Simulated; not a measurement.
All-electron atom: Pm IV in [Xe] 4f4. Calculated with a radial shooting solver on a logarithmic mesh with Libxc functionals: scalar-relativistic Kohn-Sham, LDA (Slater exchange, Perdew-Wang correlation), spin-polarised, spherical densities, point nucleus; open shells are filled with parallel spins first (spin-orbit coupling, left out, can overturn this in heavy ions).

Radial electron density D(r) = 4 pi r^2 rho(r):

```
   r/bohr * D(r) (the largest magnitude, 104, reaches the edge; | marks zero)
 0.002189 |     *
 0.002874 |        *
 0.003802 |             *
 0.005031 |                   *
 0.006604 |                         *
 0.008737 |                                 *
  0.01156 |                                       *
   0.0153 |                                          *
  0.02008 |                                        *
  0.02657 |                                     *
  0.03515 |                                     *
  0.04651 |                                            *
  0.06104 |                                                     *
  0.08077 |                                                      *
   0.1069 |                                             *
   0.1414 |                                         *
   0.1856 |                                               *
   0.2456 |                                          *
   0.3249 |                        *
   0.4265 |                  *
   0.5643 |                      *
   0.7467 |               *
   0.9879 |       *
    1.297 |    *
    1.716 |  *
     2.27 |*
    3.004 *
    3.943 *
    5.217 *
```

D(r) has 4 maxima, at r = 0.0162, 0.0716, 0.199, 0.551 bohr, and minima at 0.0309, 0.132, 0.400 bohr, inside which lie 1.95, 11.13, 29.14 electrons.

Time and hardware: the calculation behind this took 0.32 s on one thread (processor not recorded).
